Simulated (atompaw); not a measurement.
# Before and after: PAW (atompaw) potential for radium

- Element: Ra (Z = 88)
- Generator: atompaw 4.2.0.5
- Type: PAW
- Functional: PBE
- Relativity: scalar-relativistic
- Frozen core: [Xe] 4f14 5d10
- Valence charge: 10
- Reference configuration: 6s2 6p6 6d0 7s2 7p0
- Partial waves: 6s (bound); 7s (bound); 6p (bound); 7p (bound, empty); 6d (bound, empty); 6d channel at 0.8 Ry
- Local potential: ultrasoft scheme with l = 3 at -0.5 Ry, radius 2.15 bohr
- Core correction: smooth core density matched at 2.20 bohr
- Augmentation charge: sinc compensation charge, radius 2.55 bohr; PAW radius 3.00 bohr; waves and projectors: bloechl

Change: functional LDA (PW92).

Cutoffs: the cutoffs (Ry, on a coarse ladder) from which the occupation-weighted sum of valence levels, in a spherical-Bessel basis at the reference potential, stays within 10 and 1 mRy of its value at 400 Ry; they do not see the model core or the augmentation charge, which bear on the density cutoff.

Question: What does the change do?

Answer: The potential gets neither clearly harder nor softer (35 Ry and 45 Ry → 40 Ry and 45 Ry); both files keep a bound ghost (s).

| quantity | base | changed |
| --- | --- | --- |
| cutoff, loose | 35 Ry | 40 Ry |
| cutoff, tight | 45 Ry | 45 Ry |
| bound ghosts | s | s |
| s: phases at 3.02 bohr within 0.05 rad from the reference energy up to (Ry; the scan ends near 5) | 0.5 | 0.5 |
| p: phases at 3.02 bohr within 0.05 rad from the reference energy up to (Ry; the scan ends near 5) | 1.0 | 1.0 |
| d: phases at 3.02 bohr within 0.05 rad from the reference energy up to (Ry; the scan ends near 5) | n/a | 3.1 |
| lowest overlap eigenvalue by channel | s 0.10, p 0.28, d 0.01 | s 0.09, p 0.27, d 0.01 |

 A true bound ghost makes a file unfit for plane-wave use even where its test errors are small: the radial tests pick states by their node count and pass the ghost by. The cutoffs see the waves, projectors and local potential, not the compensation charge or the core.

Of two timed runs behind this, the shorter needed 9.2 s of wall time and the longer 9.6 s, on one thread (processor not recorded).
